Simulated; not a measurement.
Input file:

```yaml
accuracy: low
crystal:
  lattice:
    - [7.173877, 0.0, 0.0]
    - [0.0, 7.173877, 0.0]
    - [0.0, 0.0, 7.173877]
  atoms:
    - { symbol: O, position: [0.8782863, 0.6102982, 0.6473582] }
    - { symbol: H, position: [0.8038237, 0.7178085, 0.6809037] }
    - { symbol: H, position: [0.8223472, 0.5088858, 0.7167469] }
    - { symbol: O, position: [0.4858199, 0.0271682, 0.2678489] }
    - { symbol: H, position: [0.5334144, 0.0851359, 0.3801118] }
    - { symbol: H, position: [0.5001148, -0.1051079, 0.290809] }
    - { symbol: O, position: [0.9138581, 0.9908571, 0.3907684] }
    - { symbol: H, position: [0.9142696, 1.0936919, 0.3032854] }
    - { symbol: H, position: [0.9077349, 0.8811982, 0.3122452] }
    - { symbol: O, position: [0.1591163, 0.9479076, 0.0333327] }
    - { symbol: H, position: [0.1224916, 1.0733258, 0.0673525] }
    - { symbol: H, position: [0.1279855, 0.874164, 0.1420581] }
    - { symbol: O, position: [0.2649995, 0.4320822, 0.8634257] }
    - { symbol: H, position: [0.2812651, 0.5094506, 0.7539816] }
    - { symbol: H, position: [0.2146772, 0.316679, 0.8146586] }
    - { symbol: O, position: [0.6450292, 0.5003462, 0.4045459] }
    - { symbol: H, position: [0.5847106, 0.5443356, 0.2920513] }
    - { symbol: H, position: [0.7030283, 0.3842682, 0.3672571] }
    - { symbol: O, position: [0.7866772, 0.3246302, 0.0045106] }
    - { symbol: H, position: [0.8757905, 0.2232097, 0.0055845] }
    - { symbol: H, position: [0.7783576, 0.3621713, 0.133932] }
    - { symbol: O, position: [0.5073581, 0.7954126, 0.7010566] }
    - { symbol: H, position: [0.5580817, 0.9197872, 0.7147132] }
    - { symbol: H, position: [0.4753835, 0.7873727, 0.5701313] }
    - { symbol: K, position: [0.2135791, 0.3568026, 0.3817841] }
    - { symbol: O, position: [0.743021, 0.1544268, 0.6591762] }
    - { symbol: H, position: [0.7448891, 0.1830306, 0.5257433] }
basis:
  ecutwfc: 500.0
kpoints:
  mp_grid: { grid: [1, 1, 1] }
hamiltonian:
  xc: r2scan
  dispersion: d3bj
scf:
  occupations: { method: fermi_dirac, width: 0.05 }
  lower_state_search: "off"
relax:
  f_tol: 0.3
  max_steps: 15
  adjacent_minimum: "off"
output:
  write_density: true
  write_potential: true
  elf: true
  volumetric_format: npy
```

Command:

```bash
$ dft run input.yaml --threads 1 --pin off --max-ram 3072MiB --backend cpu --events-out ev --progress --plain --runs-dir out
```

Hardware: 1 thread of Arm Neoverse V1 (shared host).

Q: Roughly how long does this run take, and how much memory?

A: 4.5 min, with a peak of 0.71 GiB, for 15 ionic steps.
